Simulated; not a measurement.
**Nudged elastic band run: AlFH8N2**

Input:

```yaml
crystal:
  periodic: [false, false, false]
  atoms:
    - { symbol: Al, position_ang: [-1.647363, 0.177206, -0.797739] }
    - { symbol: F, position_ang: [-0.233816, 0.331454, -1.775676] }
    - { symbol: H, position_ang: [-2.483751, -1.160056, -1.065675] }
    - { symbol: H, position_ang: [-2.341393, 1.570965, -0.428793] }
    - { symbol: H, position_ang: [0.398195, -0.175353, 0.709453] }
    - { symbol: "N", position_ang: [-0.616318, -0.276339, 0.945753] }
    - { symbol: H, position_ang: [1.532413, 0.229935, -0.93018] }
    - { symbol: "N", position_ang: [2.317738, 0.139275, -0.268969] }
    - { symbol: H, position_ang: [-0.76437, -1.240979, 1.277823] }
    - { symbol: H, position_ang: [-0.816974, 0.354047, 1.736293] }
    - { symbol: H, position_ang: [2.375271, -0.801068, 0.13169] }
    - { symbol: H, position_ang: [2.280467, 0.850913, 0.466018] }
basis:
  gaussian: { orbitals: def2-SVP }
hamiltonian:
  xc: blyp
  dispersion: d4
neb:
  order_check: false
  images: 7
  f_tol: 0.05
  max_iterations: 60
  final_atoms:
    - { symbol: Al, position_ang: [-1.60674331, 0.17138271, -0.7838426] }
    - { symbol: F, position_ang: [-0.19649172, 0.40707924, -1.76388584] }
    - { symbol: H, position_ang: [-2.38906399, -1.18561704, -1.12678719] }
    - { symbol: H, position_ang: [-2.37997553, 1.5378653, -0.45787727] }
    - { symbol: H, position_ang: [0.38883695, -0.19960062, 0.82512196] }
    - { symbol: "N", position_ang: [-0.66942987, -0.26716283, 0.9869177] }
    - { symbol: H, position_ang: [1.48564737, 0.23221272, -0.86793063] }
    - { symbol: "N", position_ang: [1.97430516, 0.03500623, 0.02652727] }
    - { symbol: H, position_ang: [-0.87573591, -1.21669839, 1.33029993] }
    - { symbol: H, position_ang: [-0.91502634, 0.38373359, 1.74725822] }
    - { symbol: H, position_ang: [2.61724835, -0.75009681, -0.1478206] }
    - { symbol: H, position_ang: [2.56652784, 0.8518959, 0.23201705] }
  initial_path:
    images:
      - { positions_ang: [[-1.647363, 0.177206, -0.797739], [-0.233816, 0.331454, -1.775676], [-2.483751, -1.160056, -1.065675], [-2.341393, 1.570965, -0.428793], [0.398195, -0.175353, 0.709453], [-0.616318, -0.276339, 0.945753], [1.532413, 0.229935, -0.93018], [2.317738, 0.139275, -0.268969], [-0.76437, -1.240979, 1.277823], [-0.816974, 0.354047, 1.736293], [2.375271, -0.801068, 0.13169], [2.280467, 0.850913, 0.466018]] }
      - { positions_ang: [[-1.66401456, 0.1778858, -0.7827888], [-0.14468873, 0.33001988, -1.77317197], [-2.49114169, -1.12462661, -1.11865044], [-2.34145223, 1.57452482, -0.50139177], [0.47620732, -0.17235305, 0.71988057], [-0.60529597, -0.28780638, 0.98911541], [1.41959531, 0.22967133, -0.95634287], [2.19648185, 0.11707123, -0.18886841], [-0.74016299, -1.25262295, 1.31235999], [-0.79604395, 0.33220776, 1.78425168], [2.39658373, -0.78392428, 0.09087581], [2.29403091, 0.85995245, 0.42472877]] }
      - { positions_ang: [[-1.68066612, 0.17856561, -0.7678386], [-0.05556146, 0.32858576, -1.77066794], [-2.49853238, -1.08919722, -1.17162588], [-2.34151146, 1.57808464, -0.57399054], [0.55421965, -0.1693531, 0.73030814], [-0.59427394, -0.29927376, 1.03247783], [1.30677761, 0.22940766, -0.98250573], [2.0752257, 0.09486745, -0.10876782], [-0.71595597, -1.26426691, 1.34689699], [-0.7751139, 0.31036851, 1.83221037], [2.41789646, -0.76678056, 0.05006163], [2.30759482, 0.8689919, 0.38343955]] }
      - { positions_ang: [[-1.69731768, 0.17924541, -0.7528884], [0.03356581, 0.32715164, -1.7681639], [-2.50592307, -1.05376783, -1.22460132], [-2.34157069, 1.58164447, -0.6465893], [0.63223197, -0.16635314, 0.74073571], [-0.58325191, -0.31074114, 1.07584024], [1.19395992, 0.22914399, -1.0086686], [1.95396955, 0.07266368, -0.02866722], [-0.69174896, -1.27591086, 1.38143398], [-0.75418385, 0.28852927, 1.88016905], [2.43920919, -0.74963684, 0.00924744], [2.32115873, 0.87803135, 0.34215032]] }
      - { positions_ang: [[-1.71396924, 0.17992522, -0.7379382], [0.12269308, 0.32571752, -1.76565987], [-2.51331377, -1.01833844, -1.27757676], [-2.34162992, 1.58520429, -0.71918807], [0.71024429, -0.16335319, 0.75116328], [-0.57222988, -0.32220852, 1.11920266], [1.08114223, 0.22888032, -1.03483147], [1.8327134, 0.05045991, 0.05143337], [-0.66754194, -1.28755481, 1.41597098], [-0.73325381, 0.26669002, 1.92812773], [2.46052191, -0.73249311, -0.03156675], [2.33472264, 0.8870708, 0.3008611]] }
      - { positions_ang: [[-1.68716275, 0.17778959, -0.7494143], [0.04289688, 0.34605795, -1.76521636], [-2.48225132, -1.06015809, -1.23987937], [-2.35121633, 1.57336954, -0.65386037], [0.62989246, -0.17241505, 0.76965295], [-0.59652988, -0.3084471, 1.08613142], [1.18226851, 0.22971342, -0.99310626], [1.86811134, 0.04659649, 0.04520684], [-0.71959044, -1.26984071, 1.39455322], [-0.77869694, 0.29595092, 1.88291035], [2.49970352, -0.73689404, -0.06063021], [2.39267394, 0.87827708, 0.28365009]] }
      - { positions_ang: [[-1.66035627, 0.17565397, -0.7608904], [-0.03689932, 0.36639838, -1.76477286], [-2.45118888, -1.10197774, -1.20218198], [-2.36080273, 1.56153479, -0.58853267], [0.54954062, -0.18147691, 0.78814262], [-0.62082988, -0.29468568, 1.05306018], [1.2833948, 0.23054652, -0.95138105], [1.90350928, 0.04273307, 0.03898032], [-0.77163893, -1.2521266, 1.37313546], [-0.82414007, 0.32521181, 1.83769298], [2.53888513, -0.74129496, -0.08969367], [2.45062524, 0.86948335, 0.26643907]] }
      - { positions_ang: [[-1.63354979, 0.17351834, -0.7723665], [-0.11669552, 0.38673881, -1.76432935], [-2.42012643, -1.14379739, -1.16448458], [-2.37038913, 1.54970004, -0.52320497], [0.46918879, -0.19053876, 0.80663229], [-0.64512987, -0.28092425, 1.01998894], [1.38452109, 0.23137962, -0.90965584], [1.93890722, 0.03886965, 0.0327538], [-0.82368742, -1.2344125, 1.3517177], [-0.86958321, 0.3544727, 1.7924756], [2.57806674, -0.74569588, -0.11875713], [2.50857654, 0.86068963, 0.24922806]] }
      - { positions_ang: [[-1.60674331, 0.17138271, -0.7838426], [-0.19649172, 0.40707924, -1.76388584], [-2.38906399, -1.18561704, -1.12678719], [-2.37997553, 1.5378653, -0.45787727], [0.38883695, -0.19960062, 0.82512196], [-0.66942987, -0.26716283, 0.9869177], [1.48564737, 0.23221272, -0.86793063], [1.97430516, 0.03500623, 0.02652727], [-0.87573591, -1.21669839, 1.33029993], [-0.91502634, 0.38373359, 1.74725822], [2.61724835, -0.75009681, -0.1478206], [2.56652784, 0.8518959, 0.23201705]] }
```

Run as:

```bash
$ dft run input.yaml --threads 2 --pin off --max-ram 3072MiB --backend cpu --events-out ev --progress --plain --runs-dir out
```

Output, in part (warnings, iteration lines, the closing report on the highest movable image, with atoms numbered from 0):

```
NEB end point (image 0): max|allowed force component| = 2.399e-2 eV/Å (the criterion of neb.relax_end_points is 1.000e-2)
NEB end point (image 8): max|allowed force component| = 1.109e-2 eV/Å (the criterion of neb.relax_end_points is 1.000e-2)
NEB iter   1: max|band force component| = 6.687e0 eV/Å  barrier→ = 1.3780 eV  barrier← = 1.7988 eV  Δτ_max = 0.2000 Å  (241 SCF iters)
NEB iter   2: max|band force component| = 2.935e0 eV/Å  barrier→ = 0.6054 eV  barrier← = 1.0262 eV  Δτ_max = 0.1951 Å  (212 SCF iters)
NEB iter   3: max|band force component| = 3.375e0 eV/Å  barrier→ = 0.4374 eV  barrier← = 0.8582 eV  Δτ_max = 0.1010 Å  (223 SCF iters)
NEB iter   4: max|band force component| = 1.993e0 eV/Å  barrier→ = 0.1043 eV  barrier← = 0.5250 eV  Δτ_max = 0.0993 Å  (199 SCF iters)
NEB iter   5: max|band force component| = 1.024e0 eV/Å  barrier→ = 0.0000 eV  barrier← = 0.4208 eV  Δτ_max = 0.0990 Å  (197 SCF iters)
NEB iter   6: max|band force component| = 1.554e0 eV/Å  barrier→ = 0.0000 eV  barrier← = 0.4208 eV  Δτ_max = 0.0494 Å  (200 SCF iters)
NEB iter   7: max|band force component| = 5.484e-1 eV/Å  barrier→ = 0.0000 eV  barrier← = 0.4208 eV  Δτ_max = 0.0984 Å  (201 SCF iters)
NEB iter   8: max|band force component| = 4.523e-1 eV/Å  barrier→ = -0.0020 eV  barrier← = 0.4187 eV  CI = image 1  Δτ_max = 0.1207 Å  (195 SCF iters)
NEB iter   9: max|band force component| = 4.592e-1 eV/Å  barrier→ = 0.0052 eV  barrier← = 0.4260 eV  CI = image 1  Δτ_max = 0.0573 Å  (196 SCF iters)
NEB iter  10: max|band force component| = 1.320e0 eV/Å  barrier→ = 0.0896 eV  barrier← = 0.5104 eV  CI = image 2  Δτ_max = 0.0295 Å  (194 SCF iters)
NEB iter  11: max|band force component| = 1.099e0 eV/Å  barrier→ = 0.0426 eV  barrier← = 0.4633 eV  CI = image 2  Δτ_max = 0.0588 Å  (203 SCF iters)
NEB iter  12: max|band force component| = 8.870e-1 eV/Å  barrier→ = -0.0105 eV  barrier← = 0.4102 eV  CI = image 1  Δτ_max = 0.0761 Å  (201 SCF iters)
NEB iter  13: max|band force component| = 3.379e-1 eV/Å  barrier→ = 0.0052 eV  barrier← = 0.4260 eV  CI = image 1  Δτ_max = 0.0149 Å  (201 SCF iters)
NEB iter  14: max|band force component| = 8.120e-2 eV/Å  barrier→ = 0.0055 eV  barrier← = 0.4262 eV  CI = image 1  Δτ_max = 0.0062 Å  (188 SCF iters)
NEB iter  15: max|band force component| = 4.530e-2 eV/Å  barrier→ = 0.0055 eV  barrier← = 0.4263 eV  CI = image 1  Δτ_max = 0.0000 Å  (374 SCF iters)
Total energy: -12419.06250601 eV, -456.3921291531 hartree
Atom 0 at    -1.635687     0.176257    -0.793233 Å, force    -0.009986     0.001212    -0.003738 eV/Å
Atom 1 at    -0.231099     0.340172    -1.787447 Å, force     0.008513    -0.000238     0.001411 eV/Å
Atom 2 at    -2.470905    -1.160431    -1.072337 Å, force     0.002067    -0.002059     0.003648 eV/Å
Atom 3 at    -2.338791     1.569180    -0.435118 Å, force     0.001239    -0.000367     0.004380 eV/Å
Atom 4 at     0.416355    -0.175317     0.715212 Å, force     0.007579     0.002695    -0.000091 eV/Å
Atom 5 at    -0.607713    -0.274949     0.944386 Å, force    -0.010819     0.000654    -0.002020 eV/Å
Atom 6 at     1.477142     0.228105    -0.924234 Å, force     0.011307    -0.000245    -0.003672 eV/Å
Atom 7 at     2.220470     0.123314    -0.223485 Å, force    -0.029138     0.000319    -0.006246 eV/Å
Atom 8 at    -0.761543    -1.238286     1.277303 Å, force     0.000305     0.000919    -0.000562 eV/Å
Atom 9 at    -0.817443     0.357030     1.731208 Å, force     0.001699    -0.001010    -0.001268 eV/Å
Atom 10 at     2.421109    -0.816770     0.110196 Å, force     0.009114     0.003647     0.004113 eV/Å
Atom 11 at     2.328205     0.871696     0.457546 Å, force     0.008121    -0.005526     0.004044 eV/Å
Dipole moment:     0.372297    -0.277887     1.121739 e Å
```

The forces met the threshold. The top lies less than 8 meV above the higher end, about what the thresholds resolve: that end is a shoulder or a very shallow well. A vibrational analysis at the climbing image gives one clearly imaginary mode, 425i cm⁻¹: a first-order saddle point.

Final band:

| image | path coordinate (Å) | energy (kJ/mol) |
| --- | --- | --- |
| 0 | 0.00 | 0.0 |
| 1 | 0.15 | 0.5 |
| 2 | 0.28 | -3.3 |
| 3 | 0.41 | -15.9 |
| 4 | 0.53 | -30.8 |
| 5 | 0.66 | -37.8 |
| 6 | 0.79 | -40.0 |
| 7 | 0.92 | -40.6 |
| 8 | 1.05 | -40.6 |

Run time: 2.4 min on 2 threads of AMD EPYC 7B13 (Zen 3), on a shared host, peak memory 0.15 GiB.
